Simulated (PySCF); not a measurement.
Work out the structure from these simulated measurements.

Formula: C3H6FNO2.

| Item | Value |
| --- | --- |
| Polarisability | 54.9 au [PBE0/def2-SVPD] |
| Triplet | lowest triplet excitation (Tamm–Dancoff): 5.02 eV [TDA PBE0/def2-SVPD] |
| 13C NMR | chemical shifts (computed TMS as zero) by class: 166.4 (1 C), 116.6 (1 C), 59.0 (1 C) ppm [GIAO PBE0/pcSseg-1] |
| 1H NMR | chemical shifts (computed TMS as zero) by class: 5.33 (1 H), 5.29 (1 H), 4.55 (1 H), 3.83 (3 H) ppm [GIAO PBE0/pcSseg-1] |
| Rotational structure | rotational constants A, B, C: 4.591, 1.776, 1.679 GHz [GFN2-xTB] |
| Dipole | 3.32 D [PBE0/def2-SVPD] |

Electronic properties: PySCF, gas phase, density fitting. Levels stand in brackets. NMR shifts are as computed; neighbouring signals can stand in another order in a measured spectrum. One conformer (not necessarily the lowest) at the GFN2-xTB geometry, without solvent, vibrations or thermal averaging. NMR values are class means; diastereotopic atoms form classes of their own.

Task: Propose a structure and show how it fits.

Result: Numbering: `[CH3:1][O:2][C@@H:3]([F:4])[C:5]([NH2:6])=[O:7]`. Its formula, C3H6FNO2, gives 1 degree of unsaturation: 0 rings and 1 π bond in the structure found. 3 carbons fall into 3 classes; from least to most shielded: amide carbonyl carbon [C5] (166.4 ppm), sp3 C–F carbon [C3] (116.6 ppm), methoxy carbon [C1] (59.0 ppm). Hydrogen classes from least to most shielded: 1 H on an amide nitrogen, N6 (5.33 ppm), 1 H on an sp3 C–F carbon, C3 (5.29 ppm), 1 H on an amide nitrogen, N6 (4.55 ppm), 3 H on a methoxy carbon, C1 (3.83 ppm, a mean of values up to 0.6 ppm apart in this geometry). The optimised geometry has point group C1 and is an asymmetric top. Structure: `CO[C@@H](F)C(N)=O`. The assignments are read from this structure; whether some other isomer fits the data as well wasn't checked. The mirror image fits equally.

The values belong to the conformer `[CH3:1][O:2][C@@H:3]([F:4])[C:5]([NH2:6])=[O:7]`: C1–O2–C3–F4 72°, O2–C3–C5–N6 -61°, H–N6–C5–C3 179°, H–N6–C5–C3 2°.

Wall times with 13 atoms in the input: PBE0/pcSseg-1 NMR shielding, 13 s; TDDFT PBE0/def2-SVPD, 24 s. They ran on one thread of Arm Neoverse V2. The times give a sense of scale, and aren't a controlled comparison. The hosts were shared with other jobs, which can slow a run.
